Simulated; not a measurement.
`F[Si]1([SiH3])[O][GeH2]1` + `OC(F)(F)F` → `FC(F)(F)O[SiH3]` + `F[SiH]1[O][GeH2]1`  (cleavage of the Si–Si bond)

Computed with an electronic-structure code on PBE0-D4/def2-TZVP structures; ΔE is electronic, products minus reactants. CCSD(T)/CBS is the MP2 limit (def2-TZVPP, def2-QZVPP) plus CCSD(T) − MP2 in def2-TZVPP, frozen cores. DFT in def2-TZVPP. B3LYP here is the variant with VWN-RPA as its local correlation; programs differ in this. For Ge outer-core shells are correlated without core-valence functions, which leaves a few kJ/mol of doubt a bond. Scalar relativity is left out up to krypton. One conformer a species, not always the lowest.

`F[Si]1([SiH3])[O][GeH2]1`:

Z-matrix (Å, degrees):
```
Si
Si 1 2.337
O 1 1.631 2 119.2
F 1 1.596 2 108.5 3 135.0
Ge 1 2.268 2 127.5 3 -67.5
H 2 1.486 1 110.1 3 -68.9
H 2 1.485 1 109.1 3 170.4
H 2 1.485 1 107.7 3 51.1
H 5 1.536 1 122.7 2 -175.1
H 5 1.537 1 124.5 2 21.7
```

`OC(F)(F)F`:

Cartesian coordinates in Å:
```
O -0.214 0.545 -0.920
C 0.206 -0.027 0.217
F -0.647 0.172 1.231
F 1.374 0.493 0.542
F 0.348 -1.354 0.095
H -1.068 0.171 -1.164
```

`FC(F)(F)O[SiH3]`:

Cartesian coordinates in Å:
```
F -0.012 -0.100 -2.086
C 0.428 0.652 -1.071
F 1.651 0.193 -0.750
F 0.563 1.894 -1.515
O -0.404 0.624 -0.037
Si -0.518 -0.581 1.126
H 0.624 -0.479 2.061
H -0.535 -1.907 0.466
H -1.796 -0.295 1.808
```

`F[SiH]1[O][GeH2]1`:

Z-matrix (Å, degrees):
```
Si
O 1 1.624
Ge 1 2.255 2 56.3
F 1 1.588 2 116.9 3 112.4
H 1 1.477 2 118.7 3 -118.5
H 3 1.536 1 124.5 2 -81.8
H 3 1.535 1 122.9 2 83.0
```

(1) Is it downhill or uphill in electronic energy at CCSD(T)/CBS, and by how much? (Estimate.)

(2) What do these levels give: PBE-D4, PBE0-D4, B3LYP-D4, ωB97X-V, B2PLYP, r2SCAN, PBE0, CCSD(T)/def2-TZVPP, HF/def2-QZVPP, SCS-MP2/def2-QZVPP, HF/CBS(def2), MP2/CBS(def2)? (An estimate is asked.)

Largest T1 diagnostic among the species: 0.015.

Answers

(1) The calculation gave: Downhill: ΔE = -19.1 kcal/mol.

(2) The program gave: PBE-D4 -12.6, PBE0-D4 -14.6, B3LYP-D4 -18.5, ωB97X-V -19.1, B2PLYP -20.1, r2SCAN -17.4, PBE0 -14.9, CCSD(T)/def2-TZVPP -19.2, HF/def2-QZVPP -25.5, SCS-MP2/def2-QZVPP -22.1, HF/CBS(def2) -25.6, MP2/CBS(def2) -20.9 kcal/mol.

From PBE to PBE0 (25 % exact exchange), in def2-TZVPP and without D4, ΔE moves by −2.0 kcal/mol. In def2-TZVPP, CCSD(T) changes the Hartree–Fock value by +5.8 kcal/mol (the triples alone add +0.9 kcal/mol) and MP2 changes it by +4.1 kcal/mol.

Wall times of runs on species here (6 to 10 atoms): PBE-D4/def2-TZVPP single point (4 runs), 1.4 to 3 s each; PBE0-D4/def2-TZVPP single point (4 runs), 1.6 to 4.2 s each; wB97X-V/def2-TZVPP single point (4 runs), 4.1 to 11 s each; MP2/def2-QZVPP single point (4 runs), 11 to 24 s each; PBE0-D4/def2-TZVP vibrational analysis (3 runs), 60 s to 2.3 min each; CCSD(T)/def2-TZVPP single point (4 runs), 26 s to 4.2 min each. They ran on 2 to 4 threads of Arm Neoverse V1 or Arm Neoverse V2 (where recorded). Some hosts were shared, so the times are rough. The program was a development build.
